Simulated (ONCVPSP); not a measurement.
# PBEsol ONCV dataset for osmium (Os), fully relativistic all-electron reference.

- Element: Os (Z = 76)
- Generator: ONCVPSP 4.0.1
- Type: optimised norm-conserving Vanderbilt (ONCV)
- Functional: PBEsol
- Relativity: fully relativistic
- Frozen core: [Xe] 4f14
- Valence charge: 8
- Reference configuration: 5d6 6s2
- Partial waves: 6s: rc 2.20 bohr, ncon 5, nbas 8, qcut 2.9 1/bohr, 1 projector; p scattering state at 0.4 Ha: rc 2.25 bohr, ncon 4, nbas 9, qcut 3.2 1/bohr, 1 projector; 5d: rc 2.15 bohr, ncon 4, nbas 8, qcut 7.8 1/bohr, 3 projectors, debl 1.7 Ha; f scattering state at 0.41 Ha: rc 1.80 bohr, ncon 4, nbas 9, qcut 6.3 1/bohr, 1 projector
- Local potential: polynomial inside 1.45 bohr (lpopt 5, dvloc0 2 Ha)
- Core correction: Teter function, parameters optimised by the program

Open shells are filled in proportion to 2j + 1.

Q: Estimate the cutoffs (Ha) at which the residual kinetic energy of the hardest occupied pseudo-wave falls to 1 and 0.1 mHa per electron.

A: 26 Ha and 33 Ha.

Q: Does the potential have ghost states?

A: Ghosts flagged at negative energy: s at -87.7 eV, p3/2 at -12.0 eV, p1/2 at -10.5 eV; no localised positive-energy state flagged. A true bound ghost makes a file unfit for plane-wave use.

Q: Which valence shell sets the plane-wave cutoff?

A: 6s: 26 Ha for 1 mHa per electron, against 18 Ha for 5d.

Its largest configuration-test error is -776 meV (5d5 6s0). 1 of 4 tests not solved or not reliable.

The ONCVPSP run behind this needed 8 s (wall time) on one thread (processor not recorded).
